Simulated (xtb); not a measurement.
C5H5Cl, SMILES C(/C#CC)=C/Cl. All values are semi-empirical tight-binding results from xtb (GFN2-xTB unless named), good for trends rather than for accurate numbers. Geometry optimised at GFN2-xTB. The structure was generated by enumeration; whether it is a known compound was not checked.

Computed properties:
- orbital gap: 3.69 eV
- dipole moment: 1.76 D
- zero-point energy: 49.1 kcal/mol
- G − E(el) at 298.15 K (modified RRHO): 28.7 kcal/mol
- static polarisability (D4 model): 69.5 bohr³
- solvation energy, GFN2-xTB/ALPB(water): -2.4 kcal/mol
- solvation energy, GFN2-xTB/ALPB(thf): -7.0 kcal/mol
